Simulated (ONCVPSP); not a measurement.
How hard is this copper (Cu) ONCV potential?

ONCVPSP 4.0.1 input, shortened (lines: element, Z, core and valence counts, functional; n l f; lmax; l rc ep ncon nbas qcut; lloc lpopt rc5 dvloc0; l nproj debl; icmod fcfact rcfact), BLYP, fully relativistic:

```
  Cu 29.00    5    2  -106131      upf
    1    0    2.00
    2    0    2.00
    2    1    6.00
    3    0    2.00
    3    1    6.00
    3    2   10.00
    4    0    1.00
    2
    0    1.65    0.00    3    7    3.50
    1    1.65    0.31    5    9    4.10
    2    1.25    0.00    4    8   14.20
    4    2    0.85    1.00
    0    2    3.70
    1    2    1.30
    2    2    2.70
    0    0.00    0.00
```

Open shells are filled in proportion to 2j + 1.

Task: For each optimised wave give the share of its norm inside rc, the residual kinetic energy above qcut (Ha) and the cutoffs (Ha) for errors of 10, 1, 0.1 and 0.01 mHa per electron.

Result:

```json
{"wave": "4s", "norm inside rc": "0.117", "residual KE": "4.4e-04", "10 mHa": "3.3", "1 mHa": "5.4", "0.1 mHa": "12.8", "0.01 mHa": "75.7"}
{"wave": "s projector 2", "norm inside rc": "0.112", "residual KE": "8.9e-02", "10 mHa": "14.3", "1 mHa": "74.0", "0.1 mHa": "88.1", "0.01 mHa": "115.0"}
{"wave": "p projector 1 j=3/2", "norm inside rc": "0.146", "residual KE": "2.2e-02", "10 mHa": "25.4", "1 mHa": "86.4", "0.1 mHa": "99.0", "0.01 mHa": "111.2"}
{"wave": "p projector 2 j=3/2", "norm inside rc": "0.163", "residual KE": "2.3e-02", "10 mHa": "19.2", "1 mHa": "109.6", "0.1 mHa": "125.8", "0.01 mHa": "138.1"}
{"wave": "p projector 1 j=1/2", "norm inside rc": "0.152", "residual KE": "1.8e-02", "10 mHa": "21.4", "1 mHa": "85.2", "0.1 mHa": "98.4", "0.01 mHa": "109.9"}
{"wave": "p projector 2 j=1/2", "norm inside rc": "0.167", "residual KE": "2.5e-02", "10 mHa": "18.5", "1 mHa": "108.5", "0.1 mHa": "125.2", "0.01 mHa": "136.7"}
{"wave": "3d j=5/2", "norm inside rc": "0.724", "residual KE": "1.3e-05", "10 mHa": "61.0", "1 mHa": "73.0", "0.1 mHa": "83.2", "0.01 mHa": "181.9"}
{"wave": "d projector 2 j=5/2", "norm inside rc": "0.072", "residual KE": "4.2e-07", "10 mHa": "57.5", "1 mHa": "71.6", "0.1 mHa": "82.5", "0.01 mHa": "91.1"}
{"wave": "3d j=3/2", "norm inside rc": "0.730", "residual KE": "1.1e-05", "10 mHa": "61.1", "1 mHa": "73.1", "0.1 mHa": "83.0", "0.01 mHa": "125.5"}
{"wave": "d projector 2 j=3/2", "norm inside rc": "0.072", "residual KE": "4.3e-07", "10 mHa": "57.5", "1 mHa": "71.7", "0.1 mHa": "82.5", "0.01 mHa": "91.2"}
```

The occupied waves need 73 Ha and 83 Ha for 1 and 0.1 mHa. Note: ghosts flagged at negative energy: p3/2 at -59.1 eV, p1/2 at -60.2 eV; GHOST(+) flagged for s at 59.5 eV. A true bound ghost makes a file unfit for plane-wave use. 2 of 4 tests not solved or not reliable.

Run time: the ONCVPSP run behind this took 5.2 s (wall time) on one thread (processor not recorded).
